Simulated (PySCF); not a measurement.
C$_{4}$H$_{14}$AlN, singlet, at a GFN2-xTB geometry (such geometries of metal compounds can be far from the true shape), atoms displaced at random by about 0.08 Å a coordinate; DF-HF/STO-3G, gradient (PySCF).

Input for PySCF:
```python
from pyscf import gto, scf

mol = gto.M(
    atom='''
Al    0.92680232    0.35620120   -0.03331658
H     2.09106189   -0.61617845   -0.33177903
C     0.86626521    0.80351212    1.98278699
H     0.10766629    1.78630002    2.35748726
H     1.84060040    1.45298486    2.39641095
H     0.87657174    0.12285777    2.71479543
C     0.42414831    1.65600686   -1.46504806
H     0.92272817    2.69387310   -1.10183430
H    -0.49733356    1.88047438   -1.71269772
H     1.04034255    1.23089329   -2.38065939
C    -0.57872964   -1.70693078   -1.38283072
N    -0.59040358   -0.94147051    0.06666454
C    -1.86308887   -0.52850137    0.42406114
H    -1.05266210   -2.65311624   -1.37991510
H    -1.07809795   -0.92684318   -2.08981886
H     0.46050994   -1.82761960   -1.64690759
H    -0.06836651   -1.77151822    0.61487936
H    -2.64873594   -1.58289745    0.55488906
H    -2.07966148    0.05700775   -0.15325332
H    -1.65786380   -0.37325048    1.53051370
''',
    basis='sto-3g',
    verbose=3,
)

mf = scf.RHF(mol)
mf = mf.density_fit(auxbasis='def2-universal-jkfit')
mf.kernel()
g = mf.nuc_grad_method()
grad = g.kernel()
```

The log (banner, timings and long lists left out):

```
converged SCF energy = -450.310574147069
--------------- DFRHF gradients ---------------
         x                y                z
0 Al     0.0026821870    -0.0103622597    -0.0373629177
1 H     0.0226215289    -0.0196983896    -0.0020128308
2 C    -0.0354883223    -0.2312512177     0.0306583996
3 H    -0.0408748052     0.1004739998     0.0373199271
4 H     0.0517145909     0.0545071204     0.0506732735
5 H     0.0215857819     0.0781818903    -0.0617445770
6 C    -0.2052078742     0.0088209331    -0.0487264055
7 H     0.0294455980     0.0685967828     0.0353291982
8 H     0.1141138405    -0.0170640514     0.0322195426
9 H     0.0420670876    -0.0395379062    -0.0447184305
10 C     0.0147539542    -0.1238436775    -0.0228137716
11 N    -0.1760235514     0.1549116765     0.1186005471
12 C     0.0027444855     0.4040488388    -0.3893597867
13 H     0.0226904274     0.0221073146    -0.0068208767
14 H    -0.0226834070     0.0494181501    -0.0269808950
15 H    -0.0075899652     0.0007040527     0.0041684429
16 H     0.0573542974    -0.0627182431     0.0078563161
17 H    -0.0595886569    -0.1028750935     0.0298819107
18 H     0.1321208681    -0.2970498411     0.2571755476
19 H     0.0335619349    -0.0373700796     0.0366573859
----------------------------------------------
```
